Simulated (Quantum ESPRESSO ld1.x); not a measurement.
Results of a calculation; reference values are marked as such.
U3+, configuration [Rn] 5f2.5 7s0.5 (fractional occupations, a model configuration). Level of theory: Dirac Kohn-Sham, LDA (Slater exchange, Perdew-Zunger correlation), spin-unpolarised, spherical densities, point nucleus; open shells are shared between the two j in proportion to 2j + 1 (ld1.x of Quantum ESPRESSO 7.5).

Normalised radial functions P(r) = r R(r) (large component), r in bohr:

r           5d5/2    6s1/2    5f5/2
0.002596   0.0002   0.1127   0.0000
0.004129   0.0008   0.1298   0.0000
0.006619   0.0031   0.1268   0.0000
0.01053    0.0105   0.0815   0.0002
0.01674    0.0340  -0.0231   0.0008
0.02684    0.1001  -0.1581   0.0041
0.04269    0.2423  -0.1821   0.0177
0.06844    0.4375   0.0537   0.0668
0.1088     0.4206   0.2790   0.1927
0.1745    -0.1571  -0.0863   0.3881
0.2775    -0.6871  -0.3547   0.4145
0.4414     0.0541   0.3852  -0.0200
0.7077     1.1662   0.2440  -0.6865
1.125      0.9068  -0.8829  -0.9037
1.804      0.2168  -0.7517  -0.6024
2.87       0.0142  -0.1560  -0.2250
4.601      0.0001  -0.0060  -0.0355
7.317      0.0000  0.0000  -0.0014

5d5/2: eigenvalue -121.19 eV, 2 radial nodes at r = 0.159, 0.433 bohr, <r> = 0.895 bohr, 90 % of the charge inside 1.30 bohr. 6s1/2: eigenvalue -72.927 eV, 5 radial nodes at r = 0.0154, 0.0634, 0.163, 0.359, 0.780 bohr, <r> = 1.46 bohr, 90 % of the charge inside 2.06 bohr. 5f5/2: eigenvalue -28.892 eV, 1 radial node at r = 0.435 bohr, <r> = 1.36 bohr, 90 % of the charge inside 2.17 bohr.

Run time: the calculation behind this needed 1.3 s on one thread (processor not recorded).
